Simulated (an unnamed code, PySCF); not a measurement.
Reaction R1 + R2 → P1, each structure at its B3LYP-D3(BJ)/def2-TZVP stationary point, reached from a drawn start (curvature not checked).
R1, C3H9Al (SMILES [CH3][Al]([CH3])[CH3]) (charge 0, multiplicity 1):
```tsv
atom	x (Å)	y (Å)	z (Å)
Al	-0.0257	-0.0018	0.0011
C	-0.2317	1.9392	0.2040
C	1.7727	-0.7767	0.1299
C	-1.5696	-1.1653	-0.3334
H	0.3136	2.4728	-0.5819
H	0.1942	2.2831	1.1524
H	-1.2713	2.2715	0.1672
H	2.4949	-0.2255	-0.4801
H	1.8118	-1.8264	-0.1696
H	2.1410	-0.7200	1.1606
H	-1.5606	-1.5166	-1.3717
H	-1.5402	-2.0640	0.2901
H	-2.5291	-0.6704	-0.1686
```
P1, C3H11AlO (SMILES O.[CH3][Al]([CH3])[CH3]) (charge 0, multiplicity 1):
```json
[
 {"atom": "Al", "x (Å)": "0.0967", "y (Å)": "-0.0052", "z (Å)": "-0.1661"},
 {"atom": "C", "x (Å)": "-0.0836", "y (Å)": "1.9670", "z (Å)": "-0.1069"},
 {"atom": "C", "x (Å)": "1.8976", "y (Å)": "-0.7602", "z (Å)": "-0.4223"},
 {"atom": "C", "x (Å)": "-1.4527", "y (Å)": "-1.0596", "z (Å)": "-0.8093"},
 {"atom": "H", "x (Å)": "0.0795", "y (Å)": "2.4020", "z (Å)": "-1.0986"},
 {"atom": "H", "x (Å)": "0.6527", "y (Å)": "2.4420", "z (Å)": "0.5519"},
 {"atom": "H", "x (Å)": "-1.0768", "y (Å)": "2.3022", "z (Å)": "0.2122"},
 {"atom": "H", "x (Å)": "2.2222", "y (Å)": "-0.6635", "z (Å)": "-1.4640"},
 {"atom": "H", "x (Å)": "1.9415", "y (Å)": "-1.8263", "z (Å)": "-0.1787"},
 {"atom": "H", "x (Å)": "2.6521", "y (Å)": "-0.2548", "z (Å)": "0.1884"},
 {"atom": "H", "x (Å)": "-1.4897", "y (Å)": "-1.0677", "z (Å)": "-1.9038"},
 {"atom": "H", "x (Å)": "-1.4075", "y (Å)": "-2.1117", "z (Å)": "-0.5047"},
 {"atom": "H", "x (Å)": "-2.4171", "y (Å)": "-0.6604", "z (Å)": "-0.4758"},
 {"atom": "O", "x (Å)": "-0.2321", "y (Å)": "-0.3261", "z (Å)": "1.8531"},
 {"atom": "H", "x (Å)": "-1.0082", "y (Å)": "-0.8826", "z (Å)": "2.0000"},
 {"atom": "H", "x (Å)": "-0.3746", "y (Å)": "0.5050", "z (Å)": "2.3248"}
]
```
R2: H2O (SMILES O), charge 0, multiplicity 1.

P less R. No zero-point or thermal terms. One arrangement of each flexible species, with no search for the lowest. No counterpoise correction.

Programs: unnamed code (Gaussian basis) for Hartree–Fock, density functionals and correlated methods; PySCF for the D3/D4 terms. No computed number here is a measurement.

Question: One of these levels gives -65.4 kJ/mol for the reaction energy. Name it.
(A) PBE-D3(BJ)/def2-TZVPPD
(B) HF/aug-cc-pV(D+d)Z
(C) SVWN5/def2-TZVPPD

Answer: A, PBE-D3(BJ)/def2-TZVPPD. The others give -57.3 (HF/aug-cc-pV(D+d)Z), -87.9 (SVWN5/def2-TZVPPD)

The unnamed code is an electronic-structure program.
